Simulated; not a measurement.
Results of a calculation; reference values are marked as such.
Species: the mendelevium ion Md+. Configuration: [Xe] 4f14 5d10 5f14 6s1 6p6 7s1 (not the ground configuration).

Level of theory: Dirac Kohn-Sham, PBE, spin-unpolarised, spherical densities, point nucleus (a radial shooting solver on a logarithmic mesh with Libxc functionals).

Energy parts (Ry):
part                        energy
total                  -71711.4101
kinetic                 93760.8551
electron-nucleus      -190660.0140
Hartree                 26333.1771
exchange-correlation    -1145.4283

Orbitals (lengths in bohr, moments of r in powers of bohr; <r^-3> diverges for s and p1/2; r(max) is where P^2 peaks):
| orbital | occ. | eigenvalue (Ry) | r(max) | <r^-3> | <1/r> | <r^4> |
|---|---|---|---|---|---|---|
| 1s1/2 | 2 | -10749.11 | 0.006739 | - | 148.2 | 1.161e-07 |
| 2s1/2 | 2 | -2082.631 | 0.04172 | - | 38.28 | 0.00001496 |
| 2p1/2 | 2 | -2012.548 | 0.02889 | - | 38.06 | 8.312e-06 |
| 2p3/2 | 4 | -1559.034 | 0.03909 | 49880 | 25.41 | 0.00001881 |
| 3s1/2 | 2 | -540.8503 | 0.1186 | - | 13.71 | 0.0005326 |
| 3p1/2 | 2 | -509.2935 | 0.1092 | - | 13.57 | 0.0004445 |
| 3p3/2 | 4 | -402.2372 | 0.1292 | 12900 | 10.21 | 0.0008033 |
| 3d3/2 | 4 | -354.7837 | 0.09855 | 2317 | 10.11 | 0.0004957 |
| 3d5/2 | 6 | -334.4270 | 0.1037 | 1678 | 9.509 | 0.0005825 |
| 4s1/2 | 2 | -145.1101 | 0.2629 | - | 5.869 | 0.01034 |
| 4p1/2 | 2 | -130.5687 | 0.2582 | - | 5.742 | 0.01030 |
| 4p3/2 | 4 | -101.3777 | 0.2959 | 3584 | 4.593 | 0.01736 |
| 4d3/2 | 4 | -79.06364 | 0.2824 | 616.6 | 4.421 | 0.01726 |
| 4d5/2 | 6 | -73.92467 | 0.2927 | 432.9 | 4.209 | 0.01977 |
| 4f5/2 | 6 | -44.51596 | 0.2438 | 112.8 | 3.973 | 0.01816 |
| 4f7/2 | 8 | -43.08017 | 0.2482 | 104.1 | 3.893 | 0.01937 |
| 5s1/2 | 2 | -33.69615 | 0.5338 | - | 2.664 | 0.1673 |
| 5p1/2 | 2 | -27.69193 | 0.5446 | - | 2.546 | 0.1931 |
| 5p3/2 | 4 | -20.08279 | 0.6194 | 926.8 | 2.103 | 0.3312 |
| 5d3/2 | 4 | -11.46568 | 0.6543 | 136.9 | 1.882 | 0.5081 |
| 5d5/2 | 6 | -10.35044 | 0.6776 | 94.03 | 1.795 | 0.5954 |
| 5f5/2 | 6 | -0.95641 | 0.7999 | 12.89 | 1.257 | 4.918 |
| 5f7/2 | 8 | -0.80180 | 0.8177 | 11.37 | 1.211 | 6.346 |
| 6s1/2 | 1 | -5.03967 | 1.121 | - | 1.097 | 4.195 |
| 6p1/2 | 2 | -3.26912 | 1.215 | - | 0.9688 | 6.922 |
| 6p3/2 | 4 | -2.13046 | 1.442 | 125.8 | 0.7725 | 15.42 |
| 7s1/2 | 1 | -0.71708 | 2.971 | - | 0.3640 | 269.9 |

The highest occupied level is 7s1/2 at -9.756 eV. Summed over all electrons, <r^2> = 66.41 bohr^2, which gives a Langevin (diamagnetic) susceptibility term of -52.6 x 10^-6 cm^3/mol.

Run time: the calculation behind this took 0.2 s (wall time) on one thread of Arm Neoverse V2. The host was shared with other jobs.
